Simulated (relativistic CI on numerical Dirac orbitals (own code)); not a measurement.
Method of calculation: Dirac-Coulomb-Breit CI, KLI orbitals optimised for each configuration, a model potential for QED, unscaled Slater integrals (own radial code, finite nucleus).

The strongest absorption lines from the ground level of an ion, among the configurations computed and to levels below about 268 eV (vacuum wavelength in nm, gf): 5.1422 (7.3), 5.1494 (0.32), 5.5400 (0.058), 5.7236 (0.051), 6.6035 (0.64).

**Question.** Which ion is it?
A. Bh³⁵⁺
B. Bh³³⁺
C. Md²⁹⁺
D. Nh⁴¹⁺

**Answer.** A. Bh³⁵⁺ has 72 electrons and the ground level 5s²5p⁶5d⁴ ³P0; the strongest line goes to 5s²5p⁶5d³5f ³D°1. The pattern of lines fixes the number of electrons, and along that sequence the line energies rise steadily with the charge (about as its square where n changes within one kind of shell, about linearly where n is kept but much faster in heavy ions where fine structure, which grows about as Z⁴, sets the gap, and irregularly where shells cross), which fixes Z. Configurations outside the model, such as inner-shell arrays, can give stronger lines. At this charge energies of transitions that change n are usually good to better than 1 %, and those within a shell (Δn = 0) to a few per cent. Terms inside the open d or f shell come out 10 to 20 % too wide with unscaled integrals.

LS names give the leading component of a level, which can be under half, so a name can repeat, a term be missing and a line seem to break the LS rules.

Run time: the run behind this took 1.8 s of wall time on one thread of Intel Xeon 6975P-C (Granite Rapids). The host was shared, so the time is rough.
